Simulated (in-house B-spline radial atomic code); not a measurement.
Ionisation energies with and without relativity, with size and susceptibility from the Dirac run. Dirac energy differences include first-order Breit, QED and recoil terms. NIST's values go from ground level to ground level; the uncertainty of those that are theory runs from under 0.1 % in few-electron ions to several per cent in heavy many-electron ones. Computed with a radial B-spline atomic code at the basis-set limit: non-relativistic Hartree-Fock and Dirac-Hartree-Fock, averages of the configuration (point nuclei without relativity, finite nuclei with it).

```
 ion  configuration  configuration after  ionisation non-relativistic (eV)  ionisation Dirac Breit and QED (eV)  tabulated value (eV)  radius at density 0.001 (bohr)  diamagnetic susceptibility (10⁻⁶ cm³/mol)
Np2+       [Rn] 5f5             [Rn] 5f4                            23.367                               17.276                  19.7                           3.782                                    -45.487
Pu2+       [Rn] 5f6             [Rn] 5f5                                 ?                                    ?                     ?                               ?                                          ?
Am2+       [Rn] 5f7             [Rn] 5f6                                 ?                                    ?                     ?                               ?                                          ?
Cm2+       [Rn] 5f8             [Rn] 5f7                            27.294                               20.104                  20.1                           3.638                                     -43.64
Bk2+       [Rn] 5f9             [Rn] 5f8                            28.551                               20.968                  21.6                           3.595                                    -43.029
Cf2+      [Rn] 5f10             [Rn] 5f9                            29.789                               21.800                  22.4                           3.554                                    -42.427
Es2+      [Rn] 5f11            [Rn] 5f10                            31.010                               22.602                  22.7                           3.516                                    -41.835
```

(1) Fill in the row of Pu2+.

(2) Fill in the row of Am2+.

Results:

(1) ionisation non-relativistic (eV): 24.706; ionisation Dirac Breit and QED (eV): 18.264; tabulated value (eV): 21.1; radius at density 0.001 (bohr): 3.731; diamagnetic susceptibility (10⁻⁶ cm³/mol): -44.876.

(2) ionisation non-relativistic (eV): 26.013; ionisation Dirac Breit and QED (eV): 19.205; tabulated value (eV): 21.7; radius at density 0.001 (bohr): 3.683; diamagnetic susceptibility (10⁻⁶ cm³/mol): -44.258.

Cost: 28 timed runs behind this needed 0.11 to 3.3 s of wall time each (median 0.78 s), on one thread (processor not recorded).
